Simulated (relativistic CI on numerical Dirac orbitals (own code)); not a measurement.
**Forbidden lines of Cn35+**

Computed by Dirac-Coulomb-Breit CI, orbitals from a KLI potential per configuration, model QED, unscaled Slater integrals (own radial code, finite nucleus).

Configuration list (outside the closed core [Kr] 4d10 4f14): 5s2 5p6 5d9, 5s2 5p6 5d8 5f, 5s2 5p5 5d10, 5s2 5p6 5d8 6s, 5s2 5p6 5d8 5g, 5s2 5p5 5d9 5f, 5s 5p6 5d10, 5s2 5p6 5d7 5f 6s, 5s2 5p6 5d8 6p, 5s2 5p5 5d9 5g, 5s 5p6 5d9 5f, 5s2 5p6 5d7 6s 6p, 5s2 5p6 5d8 6d, 5s2 5p5 5d9 6s, 5s2 5p6 5d7 6s2, 5s2 5p6 5d6 5f 6s2, 5s2 5p6 5d6 5g 6s2, 5s2 5p5 5d7 5f 6s2. Double excitations out of closed p, d and f shells are left out; levels of such configurations are missing from the list, as are those of other unlisted configurations, and high levels can miss mixing partners.

```csv
λ vac (Å),Lower,Upper,Type,A (s⁻¹),gf,Branching (%)
50.171,5s2 5p6 5d9 2D_5/2 [1],5s2 5p6 5d8 6s 2D_3/2 [48],E2,9.41e+07,1.42e-04,96.4
50.363,5s2 5p6 5d9 2D_5/2 [1],5s2 5p6 5d8 5f 4F°_9/2 [45],M2,2.80e+04,1.06e-07,7.5
50.419,5s2 5p6 5d9 2D_5/2 [1],5s2 5p6 5d8 6s 2D_5/2 [44],E2,3.65e+07,8.34e-05,88.6
50.631,5s2 5p6 5d9 2D_5/2 [1],5s2 5p6 5d8 6s 2F_7/2 [43],E2,1.14e+08,3.51e-04,97.9
51.140,5s2 5p6 5d9 2D_5/2 [1],5s2 5p6 5d8 6s 4F_9/2 [39],E2,8.38e+06,3.29e-05,86.5
58.782,5s2 5p6 5d9 2D_5/2 [1],5s2 5p6 5d8 5f 2G°_9/2 [17],M2,1.21e+05,6.24e-07,96.3
298.27,5s2 5p6 5d8 5f 4F°_7/2 [5],5s2 5p6 5d8 5f 2G°_9/2 [38],M1,3.08e+04,4.11e-06,10.1
318.62,5s2 5p6 5d8 5f 4G°_9/2 [7],5s2 5p6 5d8 5f 2G°_9/2 [38],M1,1.02e+05,1.55e-05,33.3
320.05,5s2 5p6 5d8 5f 4F°_7/2 [5],5s2 5p6 5d8 5f 4H°_9/2 [35],M1,3.78e+04,5.80e-06,6.8
322.78,5s2 5p6 5d8 5f 2I°_13/2 [6],5s2 5p6 5d8 5f 2K°_13/2 [37],M1,1.32e+05,2.88e-05,88.8
329.70,5s2 5p6 5d8 5f 4I°_15/2 [15],5s2 5p6 5d8 5f 4I°_13/2 [50],M1,4.81e+05,1.10e-04,79.8
330.68,5s2 5p6 5d9 2D_5/2 [1],5s2 5p6 5d9 2D_3/2 [2],M1,4.42e+05,2.90e-05,99.6
341.88,5s2 5p6 5d8 5f 2I°_13/2 [6],5s2 5p6 5d8 5f 4I°_11/2 [33],M1,4.89e+05,1.03e-04,88.6
343.60,5s2 5p6 5d8 5f 4G°_9/2 [7],5s2 5p6 5d8 5f 4H°_9/2 [35],M1,5.94e+04,1.05e-05,10.7
346.36,5s2 5p6 5d8 5f 4H°_13/2 [18],5s2 5p6 5d8 5f 4I°_13/2 [50],M1,6.81e+04,1.71e-05,11.3
351.63,5s2 5p6 5d8 5f 2G°_9/2 [17],5s2 5p6 5d8 5f 4F°_9/2 [45],M1,1.27e+05,2.36e-05,34.0
355.03,5s2 5p6 5d8 5f 4H°_11/2 [9],5s2 5p6 5d8 5f 4H°_9/2 [35],M1,3.99e+05,7.54e-05,72.1
364.31,5s2 5p6 5d8 5f 2H°_9/2 [13],5s2 5p6 5d8 5f 2G°_9/2 [38],M1,1.27e+05,2.52e-05,41.4
386.20,5s2 5p6 5d8 5f 2H°_11/2 [21],5s2 5p6 5d8 5f 4F°_9/2 [45],M1,7.62e+04,1.70e-05,20.3
570.93,5s2 5p6 5d8 5f 2F°_7/2 [27],5s2 5p6 5d8 5f 4F°_9/2 [45],M1,7.41e+04,3.62e-05,19.7
```

Terms are leading LS components. Brackets give the number of a level in order of energy, since labels repeat. The list gives strong lines, with weight on those to low levels, among the lowest 200 of 3147 levels, so that lines to higher ones, which can be the strongest, are missing. Levels whose partners in the same complex of configurations lie outside the list can be far off, and so can their lines. Rates are taken at the computed energies, electric ones in the length gauge.

At this charge energies of transitions that change n are usually good to better than 1 %, and those within a shell (Δn = 0) to a few per cent.

LS names give the leading component of a level, which can be under half, so a name can repeat, a term be missing and a line seem to break the LS rules.

The calculation behind this took 2.7 s of wall time on one thread of Arm Neoverse V2. The host was shared, so the time is rough.
